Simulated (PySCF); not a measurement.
Simulated C 1s region for `C#[C][GeH2][CH]=O`, binding energy against the vacuum level.

Every computed line was given a Gaussian of 0.5 eV full width at half maximum and an area set by the number of equivalent atoms; the highest printed point is 100. Method used: delta-SCF UKS SCAN, pcX-2 on the ionised atom, pcseg-1 elsewhere, spin-free X2C in PySCF.

binding energy (eV), intensity and a bar:
```
    289.8          0 
    289.9          1 
    290.0          5 #
    290.1         13 ####
    290.2         31 #########
    290.3         57 #################
    290.4         84 #########################
    290.5        100 ##############################
    290.6         96 #############################
    290.7         74 ######################
    290.8         46 ##############
    290.9         23 #######
    291.0          9 ###
    291.1          3 #
    291.2          1 
    291.3          0 
    291.4          0 
    291.5          0 
    291.6          0 
    291.7          0 
    291.8          0 
    291.9          0 
    292.0          0 
    292.1          0 
    292.2          0 
    292.3          0 
    292.4          0 
    292.5          0 
    292.6          0 
    292.7          0 
    292.8          0 
    292.9          1 
    293.0          4 #
    293.1         11 ###
    293.2         23 #######
    293.3         37 ###########
    293.4         48 ##############
    293.5         50 ###############
    293.6         42 #############
    293.7         28 #########
    293.8         15 #####
    293.9          7 ##
    294.0          2 #
    294.1          1 
    294.2          0
```

Problem. Count the maxima, the lines and the sites behind this envelope.

Solution. The curve has 2 maxima (at 290.5 and 293.5 eV). Under it lie 3 lines from 3 inequivalent carbon sites. At this width some lines have no maximum of their own.

Problem. Decompose the envelope and assign each component. Numbering: `[CH:1]#[C:2][GeH2:3][CH:4]=[O:5]`.

Solution. 
```csv
position (eV),relative area,line,atoms,environment
290.50,1,C 1s,C2,alkyne carbon
290.56,1,C 1s,C1,terminal alkyne carbon
293.47,1,C 1s,C4,carbonyl carbon
```

Problem. What are the centre and the root-mean-square width of the whole band?

Solution. The area-weighted mean of the lines is 291.51 eV. Their own spread about it is 1.39 eV (rms) and each Gaussian has σ = 0.5/2.355 = 0.21 eV; the variances add, which gives 1.40 eV.

The listed C 1s values span 2.97 eV, from C2 (bonded to C (triple bond) and Ge) to C4 (bonded to O (double bond), H and Ge).

The curve has no shake-up lines and no vibrational structure. The unrestricted hole states depart most from a pure doublet (⟨S²⟩ = 0.75; over 0.85 named) for C 1s of C1 (0.85), C 1s of C2 (0.86) and C 1s of C4 (0.89), which makes these values less certain. Isolated species at its PBE0-D3(BJ)/def2-SVP geometry (one conformer only).

The values belong to the conformer `[CH:1]#[C:2][GeH2:3][CH:4]=[O:5]`: C2–Ge3–C4–O5 -166°.

Cost: the PySCF run behind this (9 atoms in its input) took 19 s (wall time) on one thread of Arm Neoverse V1, with a peak memory of 0.44 GiB. The host was shared, so the time is rough.
